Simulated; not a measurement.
Values are calculated unless marked as measured or tabulated.
B, 5 electrons, occupied as [He] 2s2 2p1.

Code: a radial shooting solver on a logarithmic mesh with Libxc functionals. Model: non-relativistic Kohn-Sham, LDA (Slater exchange, Perdew-Zunger correlation), spin-polarised, spherical densities, point nucleus; open shells are filled with parallel spins first.

Energy parts (hartree):
part                     energy
total                 -24.35183
kinetic                24.17100
electron-nucleus      -56.51343
Hartree                11.52598
exchange-correlation   -3.53537

Orbitals (lengths in bohr, moments of r in powers of bohr; r(max) is where P^2 peaks):
orbital  occ.  eigenvalue (hartree)   <1/r>     <r>  r(max)   <r^2>
1s up       1              -6.56298   4.611  0.3327  0.2123  0.1504
1s down     1              -6.55104   4.618  0.3320  0.2121  0.1497
2s up       1              -0.35934  0.7401   1.950   1.513   4.588
2s down     1              -0.32085  0.7238   1.994   1.530   4.822
2p up       1              -0.14983  0.6097   2.236   1.543   6.451
2p down     0              -0.11519  0.5809   2.385   1.597   7.445

The highest occupied level is 2p up at -4.077 eV. The spin density at the nucleus is -0.00432 e/bohr^3 (1s -0.08433, 2s 0.08001), a Fermi contact field of -0.226 T. Spin moment in Bohr magnetons: 1. Summed over all electrons, <r^2> = 16.16 bohr^2, which gives a Langevin (diamagnetic) susceptibility term of -12.8 x 10^-6 cm^3/mol. For comparison, the ionisation energy in NIST's Atomic Spectra Database is 8.298 eV (measured). In exact Kohn-Sham theory the highest level is minus the ionisation energy, but local and semilocal functionals leave it too shallow, through self-interaction and a potential that decays too fast; potentials with the right tail come closer. The density falls to 0.001 e/bohr^3 at r = 3.91 bohr. Virial ratio -V/T = 2.00748.

Run time: the run behind this needed 0.06 s (wall time) on one thread (processor not recorded).
